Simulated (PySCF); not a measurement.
F₅Nb, charge -1, doublet, geometry from GFN2-xTB (such geometries of metal compounds can be far from the true shape) (the multiplicity is a formal guess) (all electrons, no relativity).

Input for PySCF:
```python
from pyscf import gto, scf, dft

mol = gto.Mole()
mol.atom = '''
    Nb   -0.01258222   -0.11186060    0.04844088
    F     0.91645575   -0.91092356   -1.30410728
    F    -0.96202250    0.50581833    1.47953682
    F    -0.78218880    1.11563427   -1.38852263
    F    -0.20244492   -1.79981015    0.77940211
    F     1.08751948    1.59886831    0.21301585
'''
mol.basis = '3-21g'
mol.charge = -1
mol.spin = 1
mol.verbose = 4
mol.build()

mf = dft.UKS(mol)
mf.xc = 'pbe0'
mf.kernel()
mf.analyze()
```

Q: What does this run give for the number of basis functions, HOMO energy, total energy, <S^2>, nuclear repulsion energy?

A: 
```yaml
number_of_basis_functions: 81
HOMO energy: -0.10 eV
total_energy: -4233.8676 Eh
"<S^2>": 0.752
nuclear_repulsion_energy: 658.6206 Eh
```

These values belong to the state on which the SCF converged, which isn't shown to be the lowest.

Q: Roughly what does it cost on one core?

A: about 12 core-seconds (a rough figure).
